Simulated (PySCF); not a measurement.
Species: FGe₂H₈NSi.
SMILES: `[NH2][Ge@H]([F])[GeH2][SiH3]`

A PySCF run (density fitting, gas phase, GFN2-xTB geometry) gave HOMO -7.72 eV, LUMO -0.65 eV, dipole 2.00 D and E = -4602.231 Eh.

Question: Which of these levels was it?
A. BHandHLYP/def2-SVPD
B. PBE0/cc-pVDZ
C. PBE0/def2-TZVP

Answer: C. It is PBE0/def2-TZVP. All candidates on this geometry:

| level and settings | kind | basis functions | SCF cycles | E (Eh) | HOMO (eV) | LUMO (eV) | dipole (D) |
| --- | --- | --- | --- | --- | --- | --- | --- |
| PBE0/cc-pVDZ | global hybrid | 140 | 12 | -4602.0831 | -7.45 | -0.48 | 1.93 |
| PBE0/def2-TZVP, energy threshold 1e-08 Eh | global hybrid | 243 | 9 | -4602.2314 | -7.72 | -0.65 | 2.00 |
| BHandHLYP/def2-SVPD, fitting basis def2-universal-jkfit, start guess sap | global hybrid | 207 | 11 | -4602.1255 | -9.13 | 0.11 | 2.26 |

The nearest other candidate, by the summed differences of HOMO and LUMO, is PBE0/cc-pVDZ: its HOMO differs by +0.27 eV and its LUMO by +0.17 eV. Cycle counts include a coarse-grid stage where the run had one.

Shape of the structure used: `[NH2:1][Ge@H:2]([F:3])[GeH2:4][SiH3:5]`: N1–Ge2–Ge4–Si5 143°, H–N1–Ge2–F3 85°, H–N1–Ge2–F3 -46°.

Wall times with 13 atoms in the input: BHandHLYP/def2-SVPD NMR shielding, 35 s; TDDFT PBE0/cc-pVDZ, 41 s; PBE0/def2-TZVP NMR shielding, 59 s. They ran on one thread of Arm Neoverse V1. The times give a sense of scale, and aren't a controlled comparison. The hosts were shared, so the times are rough.
